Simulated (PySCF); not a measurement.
**Orbital levels and atomic charges**

System: C43H44 (nanocrystal C).

Cartesian coordinates (Å):
```
  1 C    -0.5117   -0.0002    0.0002
  2 C     1.2534   -1.7656   -0.0110
  3 C    -0.5016   -1.7663   -1.7664
  4 C     1.2536   -0.0110   -1.7653
  5 C     0.3778   -0.8901   -2.6639
  6 C     0.3775   -2.6638   -0.8904
  7 C    -1.3958   -0.8862   -0.8860
  8 C    -0.5100   -0.0015   -3.5362
  9 C     1.2661   -1.7779   -3.5389
 10 C    -0.5096   -3.5361   -0.0013
 11 C     1.2650   -3.5392   -1.7785
 12 C    -4.0512    0.0004    0.0002
 13 C    -2.2766   -1.7652    0.0080
 14 C    -2.2768    0.0077   -1.7648
 15 C    -0.5098    0.0029    3.5363
 16 C    -0.5183   -1.7639    1.7644
 17 C     1.2543    0.0102    1.7650
 18 C     0.3751   -0.8843    0.8840
 19 C    -1.3888   -2.6538    0.8781
 20 C    -1.3886   -0.8771    2.6541
 21 C    -2.2764   -0.0072    1.7655
 22 C    -3.1663   -0.8785    0.8790
 23 C    -0.5098    3.5362    0.0028
 24 C     1.2538    1.7650    0.0102
 25 C    -0.5183    1.7641   -1.7636
 26 C     0.3750    0.8836   -0.8839
 27 C    -1.3890    0.8778   -2.6535
 28 C    -1.3888    2.6539   -0.8769
 29 C    -2.2761    1.7652   -0.0065
 30 C    -3.1662    0.8793   -0.8782
 31 C     1.2680    1.7774    3.5381
 32 C    -0.4998    1.7660    1.7664
 33 C     1.2672    3.5385    1.7773
 34 C     0.3788    2.6636    0.8900
 35 C     0.3792    0.8897    2.6637
 36 C    -1.3949    0.8862    0.8869
 37 C     3.0211   -0.0008   -0.0004
 38 C     3.0261   -1.7778   -1.7772
 39 C     2.1471   -2.6597   -2.6592
 40 C     2.1510   -0.8894   -0.8892
 41 C     3.0277    1.7770    1.7753
 42 C     2.1516    0.8886    0.8884
 43 C     2.1493    2.6588    2.6581
 44 H     1.8854   -2.3986    0.6260
 45 H    -1.1393   -2.3985   -2.3988
 46 H     1.8851    0.6268   -2.3980
 47 H    -1.1357   -0.6240   -4.1811
 48 H     0.1143    0.6242   -4.1793
 49 H     0.6419   -2.4013   -4.1838
 50 H     1.8902   -1.1531   -4.1825
 51 H    -1.1351   -4.1815   -0.6233
 52 H     0.1147   -4.1787    0.6249
 53 H     0.6397   -4.1820   -2.4031
 54 H     1.8878   -4.1849   -1.1544
 55 H    -4.6937   -0.6242   -0.6250
 56 H    -4.6942    0.6250    0.6247
 57 H    -2.9110   -2.3987   -0.6254
 58 H    -2.9109   -0.6260   -2.3982
 59 H     0.1128   -0.6220    4.1818
 60 H    -1.1355    0.6277    4.1790
 61 H     0.1155   -2.3971    2.3982
 62 H     1.8863   -0.6275    2.3972
 63 H    -2.0223   -3.2864    1.5126
 64 H    -2.0220   -1.5111    3.2872
 65 H    -2.9104    0.6270    2.3985
 66 H    -3.7967   -1.5133    1.5143
 67 H     0.1133    4.1810   -0.6223
 68 H    -1.1354    4.1793    0.6271
 69 H     1.8859    2.3972   -0.6275
 70 H     0.1155    2.3981   -2.3968
 71 H    -2.0222    1.5125   -3.2863
 72 H    -2.0225    3.2873   -1.5107
 73 H    -2.9100    2.3983    0.6277
 74 H    -3.7961    1.5149   -1.5135
 75 H     0.6439    2.4009    4.1830
 76 H     1.8919    1.1528    4.1819
 77 H    -1.1372    2.3982    2.3986
 78 H     0.6425    4.1827    2.4010
 79 H     1.8904    4.1830    1.1526
 80 H     3.6655   -0.6256    0.6239
 81 H     3.6669    0.6227   -0.6246
 82 H     3.6702   -1.1534   -2.4011
 83 H     3.6696   -2.4015   -1.1522
 84 H     2.7807   -3.2924   -3.2916
 85 H     3.6702    2.4011    1.1496
 86 H     3.6729    1.1530    2.3982
 87 H     2.7827    3.2918    3.2906
```

Method: wB97X-D/6-31G*, gas phase, PySCF, fitting set def2-universal-JFIT up to Ne and JKFIT beyond, grid level 1.

Question: Give the orbital energies near the gap.

Answer: 
| orbital | eV |
| --- | --- |
| HOMO-4 | -8.87 |
| HOMO-3 | -8.86 |
| HOMO-2 | -8.29 |
| HOMO-1 | -8.16 |
| HOMO | -8.02 |
| LUMO | 3.68 |
| LUMO+1 | 4.37 |
| LUMO+2 | 4.47 |
| LUMO+3 | 4.61 |

Question: Give the partial charges of the non-hydrogen atoms.

Answer: 
| atom | Mulliken | IAO | Hirshfeld |
| --- | --- | --- | --- |
| C1 | -0.03 | 0.00 | 0.00 |
| C2 | -0.14 | -0.12 | -0.03 |
| C3 | -0.14 | -0.12 | -0.03 |
| C4 | -0.14 | -0.12 | -0.03 |
| C5 | 0.04 | 0.03 | 0.02 |
| C6 | 0.04 | 0.03 | 0.02 |
| C7 | 0.03 | 0.01 | 0.01 |
| C8 | -0.30 | -0.25 | -0.06 |
| C9 | -0.30 | -0.25 | -0.06 |
| C10 | -0.30 | -0.25 | -0.06 |
| C11 | -0.30 | -0.25 | -0.06 |
| C12 | -0.30 | -0.25 | -0.06 |
| C13 | -0.13 | -0.11 | -0.03 |
| C14 | -0.13 | -0.11 | -0.03 |
| C15 | -0.30 | -0.25 | -0.06 |
| C16 | -0.13 | -0.11 | -0.03 |
| C17 | -0.14 | -0.12 | -0.03 |
| C18 | 0.03 | 0.01 | 0.00 |
| C19 | -0.13 | -0.10 | -0.02 |
| C20 | -0.13 | -0.10 | -0.02 |
| C21 | -0.13 | -0.11 | -0.03 |
| C22 | -0.13 | -0.10 | -0.02 |
| C23 | -0.30 | -0.25 | -0.06 |
| C24 | -0.14 | -0.12 | -0.03 |
| C25 | -0.13 | -0.11 | -0.03 |
| C26 | 0.03 | 0.01 | 0.00 |
| C27 | -0.13 | -0.10 | -0.02 |
| C28 | -0.13 | -0.10 | -0.02 |
| C29 | -0.13 | -0.11 | -0.03 |
| C30 | -0.13 | -0.10 | -0.02 |
| C31 | -0.30 | -0.25 | -0.06 |
| C32 | -0.14 | -0.12 | -0.03 |
| C33 | -0.30 | -0.25 | -0.06 |
| C34 | 0.04 | 0.03 | 0.02 |
| C35 | 0.04 | 0.03 | 0.02 |
| C36 | 0.03 | 0.01 | 0.01 |
| C37 | -0.30 | -0.25 | -0.06 |
| C38 | -0.30 | -0.25 | -0.06 |
| C39 | -0.13 | -0.10 | -0.02 |
| C40 | 0.04 | 0.03 | 0.01 |
| C41 | -0.30 | -0.25 | -0.06 |
| C42 | 0.04 | 0.03 | 0.01 |
| C43 | -0.13 | -0.10 | -0.02 |

The PySCF run behind this (87 atoms in its input) took 2.1 min on 8 threads of Arm Neoverse V1, with a peak memory of 5.5 GiB. The host was shared with other jobs.
